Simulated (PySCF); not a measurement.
Intended: C2H7In, singlet, geometry from GFN2-xTB (such geometries of metal compounds can be far from the true shape) (all electrons, no relativity), CASSCF(6,5)/STO-3G (PySCF).

PySCF was given this input:
```python
from pyscf import gto, scf, mcscf
import numpy

mol = gto.M(
    atom='''
In   -0.35304237    0.45662731    0.28367098
H    -0.87998295    1.07784959    1.83930676
H    -1.06660740    1.32305803   -1.05595555
C     1.06429526   -1.24915616   -0.06253284
C     1.11714607   -1.55235229   -1.55405217
H     0.72116340   -2.11633282    0.50712820
H     2.05141268   -0.97192864    0.31608848
H     1.41637789   -0.66483523   -2.11712307
H     0.13652231   -1.86499381   -1.91957210
H     1.83154202   -2.34850491   -1.77024097
''',
    basis='sto-3g',
    verbose=4,
)

mf = scf.RHF(mol)
mf.kernel()
mc = mcscf.CASSCF(mf, 5, 7)
mc.fix_spin_(ss=0.0)
mc.kernel()
occ = numpy.linalg.eigvalsh(mc.fcisolver.make_rdm1(mc.ci, mc.ncas, mc.nelecas))[::-1]
ss = mc.fcisolver.spin_square(mc.ci, mc.ncas, mc.nelecas)[0]
print('natural occupations', occ.round(4), ' <S^2>', round(ss, 4))
```

Output, abridged:

```
ecp = {}

******** <class 'pyscf.scf.hf.RHF'> ********
method = RHF
initial guess = minao
damping factor = 0
level_shift factor = 0
DIIS = <class 'pyscf.scf.diis.CDIIS'>
diis_start_cycle = 1
diis_space = 8
diis_damp = 0
SCF conv_tol = 1e-09
SCF conv_tol_grad = None
SCF max_cycles = 50
direct_scf = True
direct_scf_tol = 1e-13
Set gradient conv threshold to 3.16228e-05
Initial guess from minao.
init E= -5746.21309401662
  HOMO = -0.461457845377659  LUMO = -0.232821878804089  gap/eV = 6.22150
cycle= 1 E= -5761.66472705488  delta_E= -15.5  |g|= 0.383  |ddm|= 3.47
  HOMO = -0.238748196632682  LUMO = 0.261242206582243  gap/eV = 13.60543
cycle= 2 E= -5761.73475028284  delta_E= -0.07  |g|= 0.0703  |ddm|= 0.759
  HOMO = -0.273388784154919  LUMO = 0.219406562666842  gap/eV = 13.40964
cycle= 3 E= -5761.73799957856  delta_E= -0.00325  |g|= 0.017  |ddm|= 0.169
  HOMO = -0.27771708063356  LUMO = 0.217077493338418  gap/eV = 13.46405
cycle= 4 E= -5761.73823870489  delta_E= -0.000239  |g|= 0.00388  |ddm|= 0.0539
  HOMO = -0.27697686160987  LUMO = 0.21654097914893  gap/eV = 13.42930
cycle= 5 E= -5761.73824746895  delta_E= -8.76e-06  |g|= 0.000983  |ddm|= 0.00862
  HOMO = -0.27735079978273  LUMO = 0.216365477515474  gap/eV = 13.43470
cycle= 6 E= -5761.7382482071  delta_E= -7.38e-07  |g|= 0.000135  |ddm|= 0.00303
  HOMO = -0.27734382055443  LUMO = 0.216341896987722  gap/eV = 13.43387
cycle= 7 E= -5761.73824821848  delta_E= -1.14e-08  |g|= 2.57e-05  |ddm|= 0.000363
  HOMO = -0.277342665216784  LUMO = 0.216341014156898  gap/eV = 13.43382
cycle= 8 E= -5761.73824821894  delta_E= -4.64e-10  |g|= 6.4e-06  |ddm|= 6.99e-05
  HOMO = -0.277341889398  LUMO = 0.216341438437311  gap/eV = 13.43381
Extra cycle  E= -5761.73824821898  delta_E= -3.82e-11  |g|= 2.6e-06  |ddm|= 1.55e-05
converged SCF energy = -5761.73824821898
Traceback (most recent call last):
  File "input.py", line 25, in <module>
  File "site-packages/pyscf/mcscf/mc1step.py", line 870, in kernel
  File "site-packages/pyscf/mcscf/casci.py", line 875, in check_sanity
  File "site-packages/pyscf/mcscf/casci.py", line 825, in ncore
AssertionError
```

Find the mistake and give the fix.

The active electrons leave an odd number for the core. The run stops with an error: `AssertionError`. Mend: 6 active electrons.
```diff
 mf.kernel()
-mc = mcscf.CASSCF(mf, 5, 7)
+mc = mcscf.CASSCF(mf, 5, 6)
 mc.fix_spin_(ss=0.0)
```
The mended run converges to -5761.77302 Eh.
